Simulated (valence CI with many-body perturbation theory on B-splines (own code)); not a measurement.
Rg104+: what the settings do

Computed by valence CI with perturbative core correlation (CI+MBPT): five valence electrons over a frozen Dirac-Fock core [He], a basis of 6 s, 6 p, 5 d, 3 f, 1 g functions for each j, with the one-electron correlation potential Σ1 (screened to all orders), the two-electron term Σ2, the three-electron term Σ3, Breit, model QED; selected single and double excitations, second order for the rest, scaled by the run's own slope (own B-spline code, finite nucleus).

The last digits are not significant, and no measured levels were compared; by estimate large intervals hold to a few tenths of a per cent, small ones and those within an open d or f shell to about a per cent. Among the levels kept, up to 2400 cm⁻¹ of a level comes from second order outside the variational space, and about a tenth of that is noise between levels of different J, which matters for small intervals. The start configuration was taken from a lighter ion of the sequence.

The reference run has the lowest level (2s^2 2p1/2^2 2p3/2) J=3/2 and an ionisation energy of 39830.3 eV. Its largest variational space holds 10000 state functions.

Levels are named by their leading jj configuration (3d3/2^4 stands for four electrons in 3d with j = 3/2), which in mixed levels can hold well under half, so a name can repeat and another be missing. Letters in brackets count levels of one name in rising energy.

Changed runs:
A. shift of the energy in Σ1 (hartree) 0 → 66.006
B. box radius (bohr) 0.55589 → 0.85
C. orbitals per symmetry with explicit Σ2 and valence Breit (the others get mean screening factors) 5 → 4
D. scale of Σ1 1 → 2 (bad on purpose)

Excitation energies of the reference run in Ry, and shifts in cm⁻¹:

| Level | Reference | A | B | C | D |
| --- | --- | --- | --- | --- | --- |
| (2s^2 2p1/2 2p3/2^2) J=3/2 | 777.6 | +50 | -13 | -1922 | +8074 |
| (2s^2 2p1/2 2p3/2^2) J=5/2 | 778.4 | +50 | -13 | -2376 | +8068 |
| (2s^2 2p1/2 2p3/2^2) J=1/2 | 786.8 | +50 | -13 | -1947 | +8080 |
| (2s 2p1/2^2 2p3/2^2) J=5/2 | 823.3 | +16 | -27 | -1866 | +96 |
| (2s 2p1/2^2 2p3/2^2) J=1/2 | 837.9 | +16 | -28 | -1600 | +109 |
| (2s 2p1/2^2 2p3/2^2) J=3/2 | 838.2 | +16 | -28 | -1838 | +103 |
| (2s^2 2p1/2^2 3s) J=1/2 | 1377.2 | +8.8 | +7.8 | +361 | +1549 |
| (2s^2 2p1/2^2 3p1/2) J=1/2 | 1391.1 | +1.7 | +2.8 | +456 | -369 |
| (2s^2 2p3/2^3) J=3/2 | 1569.7 | +100 | -26 | -3129 | +16156 |
| (2s 2p1/2 2p3/2^3) J=3/2 [a] | 1607.0 | +66 | -38 | -2677 | +8208 |
| (2s 2p1/2 2p3/2^3) J=5/2 | 1609.7 | +66 | -39 | -3939 | +8187 |
| (2s 2p1/2 2p3/2^3) J=3/2 [b] | 1620.6 | +66 | -39 | -3493 | +8199 |
| Ionisation energy (eV) | 39830.3 | +0.0021 | -0.0002 | -0.04 | +0.27 |

Time and hardware: 5 timed runs behind this took 8.3 to 9.1 s of wall time each (median 8.7 s), on one thread of Arm Neoverse V1. The hosts were shared with other jobs, which can slow a run.
